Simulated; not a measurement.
All-electron atom: Cm in [Rn] 5f7 6d1 7s1.75 7p0.25 (fractional occupations, a model configuration). Calculated with a radial shooting solver on a logarithmic mesh with Libxc functionals: scalar-relativistic Kohn-Sham, XLYP, spin-polarised, spherical densities, finite nucleus; open shells are filled with parallel spins first (spin-orbit coupling, left out, can overturn this in heavy ions); Fermi nuclear charge, rms radius 5.8153 fm.

Normalised radial functions P(r) = r R(r), r in bohr:

```
   r/bohr * 7s up (the largest magnitude, 0.595, reaches the edge; | marks zero)
 0.000621                             |*
0.0007346                             |*
 0.000869                             |*
 0.001028                             |*
 0.001216                             |*
 0.001438                             |*
 0.001702                             | *
 0.001997                             | *
 0.002362                             | *
 0.002794                             | *
 0.003305                             | *
  0.00391                             | *
 0.004625                             | *
 0.005471                             | *
 0.006472                             | *
 0.007656                             | *
 0.009057                             |*
  0.01071                             |*
  0.01267                             *
  0.01499                             *
  0.01774                            *|
  0.02098                           * |
  0.02482                           * |
  0.02912                          *  |
  0.03445                          *  |
  0.04075                          *  |
  0.04821                           * |
  0.05703                             *
  0.06746                             |*
   0.0798                             |  *
   0.0944                             |   *
   0.1117                             |   *
   0.1321                             | *
   0.1563                            *|
   0.1848                         *   |
   0.2187                       *     |
   0.2587                        *    |
    0.306                           * |
    0.362                             |  *
   0.4248                             |      *
   0.5025                             |       *
   0.5944                             |     *
   0.7031                             *
   0.8318                      *      |
   0.9839                 *           |
    1.164                 *           |
    1.377                     *       |
    1.629                             |*
    1.927                             |          *
    2.279                             |                   *
    2.696                             |                        *
    3.189                             |                          *
    3.773                             |                        *
    4.463                             |                    *
    5.279                             |              *
    6.195                             |         *
    7.329                             |     *
    8.669                             |  *
    10.26                             |*
    12.13                             *
    14.35                             *
    16.98                             *
    20.08                             *
```

7s up: eigenvalue -4.924 eV, 6 radial nodes at r = 0.0142, 0.0590, 0.152, 0.331, 0.697, 1.60 bohr, <r> = 3.74 bohr, 90 % of the charge inside 5.51 bohr.

Timing: the run behind this needed 0.54 s of wall time on one thread of Arm Neoverse N1. The host was shared with other jobs.
